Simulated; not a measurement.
Neutral seaborgium inside a hard spherical wall (all orbitals vanish at R), configuration held at [Rn] 5f14 6d4 7s2 and not refilled when levels cross. Method: scalar-relativistic Kohn-Sham, LDA (Slater exchange, VWN5 correlation), spin-polarised, spherical densities, finite nucleus; open shells are filled with parallel spins first (spin-orbit coupling, left out, can overturn this in heavy ions); Fermi nuclear charge, rms radius 5.97 fm (estimated from 0.836 A^(1/3) + 0.57 fm); computed with a radial shooting solver on a logarithmic mesh with Libxc functionals. Eigenvalues in eV for spin up, with the zero of energy where the potential of the charges vanishes at infinity; a dash marks a level that is unbound or too diffuse for the functional's potential to be trusted. A positive occupied level is held by the wall or, in an anion where self-interaction has pushed it up, behind a barrier. The pressure on the wall is -dE/dV.

[
 {"R (bohr)": "free", "E (hartree)": "-40435.4022", "kinetic (hartree)": "51203.382", "e(6p)": "-40.958", "e(5f)": "-29.700", "e(7s)": "-7.599", "e(6d)": "-4.523", "e(7p, empty)": "-1.486", "e(7d, empty)": "-", "pressure (GPa)": "0"},
 {"R (bohr)": "15", "E (hartree)": "-40435.4022", "kinetic (hartree)": "51203.382", "e(6p)": "-40.958", "e(5f)": "-29.699", "e(7s)": "-7.598", "e(6d)": "-4.523", "e(7p, empty)": "-1.482", "e(7d, empty)": "1.347", "pressure (GPa)": "< 0.0001"},
 {"R (bohr)": "12", "E (hartree)": "-40435.4022", "kinetic (hartree)": "51203.382", "e(6p)": "-40.956", "e(5f)": "-29.697", "e(7s)": "-7.596", "e(6d)": "-4.520", "e(7p, empty)": "-1.457", "e(7d, empty)": "1.985", "pressure (GPa)": "0.000451"},
 {"R (bohr)": "10", "E (hartree)": "-40435.4020", "kinetic (hartree)": "51203.385", "e(6p)": "-40.934", "e(5f)": "-29.675", "e(7s)": "-7.580", "e(6d)": "-4.501", "e(7p, empty)": "-1.365", "e(7d, empty)": "2.885", "pressure (GPa)": "0.00831"},
 {"R (bohr)": "4", "E (hartree)": "-40434.7441", "kinetic (hartree)": "51206.722", "e(6p)": "-33.431", "e(5f)": "-21.493", "e(7s)": "1.421", "e(6d)": "3.048", "e(7p, empty)": "15.110", "e(7d, empty)": "37.024", "pressure (GPa)": "136"},
 {"R (bohr)": "3.5", "E (hartree)": "-40434.0347", "kinetic (hartree)": "51209.828", "e(6p)": "-29.478", "e(5f)": "-16.973", "e(7s)": "8.606", "e(6d)": "7.911", "e(7p, empty)": "26.771", "e(7d, empty)": "55.127", "pressure (GPa)": "397"},
 {"R (bohr)": "2.5", "E (hartree)": "-40427.7168", "kinetic (hartree)": "51236.431", "e(6p)": "-9.023", "e(5f)": "5.566", "e(7s)": "57.775", "e(6d)": "36.391", "e(7p, empty)": "97.363", "e(7d, empty)": "149.34", "pressure (GPa)": "5740"},
 {"R (bohr)": "1.5", "E (hartree)": "-40347.1779", "kinetic (hartree)": "51531.796", "e(6p)": "149.02", "e(5f)": "125.83", "e(7s)": "436.04", "e(6d)": "247.35", "e(7p, empty)": "552.64", "e(7d, empty)": "668.42", "pressure (GPa)": "277000"}
]

Timing: 8 timed runs behind this needed 0.31 to 0.37 s of wall time each (median 0.34 s), on one thread (processor not recorded).
